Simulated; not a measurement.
These are the eigenvalues of the occupied orbitals of an atom or ion with whole-number occupations (eV). Method: Dirac Kohn-Sham, PBE, spin-unpolarised, spherical densities, finite nucleus; Fermi nuclear charge, rms radius of each element as measured or else 0.836 A^(1/3) + 0.57 fm; computed with a radial shooting solver on a logarithmic mesh with Libxc functionals.

orbital  eigenvalue
1s1/2     -129562.3
2s1/2     -28017.94
2p1/2     -27255.97
2p3/2     -22732.24
3s1/2     -10147.88
3p1/2     -9808.241
3p3/2     -8704.527
3d3/2     -8185.932
3d5/2     -7961.042

Which element is it, and in what charge state? The configuration may be excited. Open shells, if any, fill j = l - 1/2 first.

Answer. Z = 95, americium, charge +67: Am67+ in [Ar] 3d10. The list shows which subshells hold electrons but not how many an open one holds; the 1s level, -4761.3 hartree, gives Z - s = 97.6 by -(Z - s)^2/2, which with screening and relativity narrows Z to a few neighbours, and the depths of the outer levels then fix element, charge and occupations together.

Time and hardware: the run behind this took 0.06 s (wall time) on one thread (processor not recorded).
